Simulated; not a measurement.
Consider the formal exchange of groups at the Si–C bond: `P[SiH2]CCl` + `C#CCOCC` → `CCO[SiH2]P` + `C#CCCCl`.

Program: an electronic-structure code. Geometries: PBE0-D4/def2-TZVP. ΔE: electronic, gas phase. CCSD(T)/CBS is the MP2 limit (def2-TZVPP, def2-QZVPP) plus CCSD(T) − MP2 in def2-TZVPP, frozen cores. DFT in def2-TZVPP. One conformer a species, not always the lowest.

`P[SiH2]CCl`:

Z-matrix (Å, degrees):
```
Si
C 1 1.889
P 1 2.247 2 114.4
H 1 1.490 2 107.6 3 -120.3
H 1 1.485 2 108.5 3 121.6
Cl 2 1.784 1 110.5 3 -61.5
H 2 1.091 1 111.0 3 179.4
H 2 1.090 1 111.8 3 58.3
H 3 1.420 1 93.1 2 44.3
H 3 1.422 1 93.3 2 -49.6
```

`C#CCOCC`:

Cartesian coordinates in Å:
```
C 2.623 -0.202 1.412
C 1.704 -0.762 0.879
C 0.585 -1.443 0.231
O -0.602 -0.698 0.216
C -0.528 0.457 -0.593
C -1.862 1.155 -0.548
H 3.436 0.293 1.888
H 0.364 -2.367 0.771
H 0.883 -1.722 -0.792
H -0.274 0.167 -1.625
H 0.271 1.118 -0.231
H -1.840 2.052 -1.170
H -2.655 0.500 -0.913
H -2.104 1.450 0.475
```

`CCO[SiH2]P`:

Cartesian coordinates in Å:
```
C -1.850 1.129 -0.812
C -0.442 1.164 -0.273
O -0.019 -0.159 0.011
Si 1.478 -0.500 0.598
P 1.727 -2.703 0.919
H -2.527 0.684 -0.081
H -1.894 0.537 -1.728
H -2.197 2.141 -1.036
H 0.235 1.622 -1.006
H -0.398 1.773 0.640
H 1.696 0.197 1.898
H 2.527 -0.036 -0.354
H 1.189 -3.025 -0.356
H 0.475 -2.824 1.580
```

`C#CCCCl`:

```xyz
10

C    -1.640    1.508    0.709
C    -1.001    0.521    0.466
C    -0.196   -0.646    0.152
C     1.097   -0.240   -0.537
Cl    2.082   -1.673   -0.920
H    -2.216    2.375    0.930
H     0.036   -1.198    1.068
H    -0.757   -1.326   -0.495
H     0.897    0.275   -1.475
H     1.697    0.405    0.102
```

CCSD(T)/CBS gives -143.6 kJ/mol.

(1) Another level gave -157.0 kJ/mol. Which?
A. r2SCAN/def2-TZVPP
B. MP2/def2-TZVPP
C. PBE/def2-TZVPP
D. HF/def2-TZVPP

Largest T1 diagnostic among the species: 0.012.

Results:

(1) D. HF/def2-TZVPP -157.0, PBE -130.6, r2SCAN -140.0, MP2/def2-TZVPP -148.3 kJ/mol.

From PBE to PBE0 (25 % exact exchange), in def2-TZVPP and without D4, ΔE moves by −6.0 kJ/mol. The D4 term adds +3.4 kJ/mol with B3LYP and +1.9 kJ/mol with PBE0; it sums over pairs of atoms, weighted by their polarisabilities, and B3LYP, whose exchange is more repulsive, gets the larger term.

B3LYP here is the variant with VWN-RPA as its local correlation; programs differ in this.

CCSD(T)/CBS has its own doubt, a few kJ/mol and more with outer-core shells, so smaller differences from it don't rank the levels.

Wall-clock times of runs on species here (10 to 14 atoms): PBE0-D4/def2-TZVPP single point (4 runs), 2.5 to 5 s each; MP2/def2-QZVPP single point (4 runs), 20 to 31 s each; PBE0-D4/def2-TZVP relaxation (4 runs), 20 to 44 s each; PBE0-D4/def2-TZVP vibrational analysis (2 runs), 3.2 to 3.4 min each; CCSD(T)/def2-TZVPP single point (4 runs), 1.8 to 13 min each. They ran on 2 to 4 threads of Arm Neoverse V1 or Intel Xeon Platinum 8488C (where recorded). Some hosts were shared with other jobs. The program was a development build.
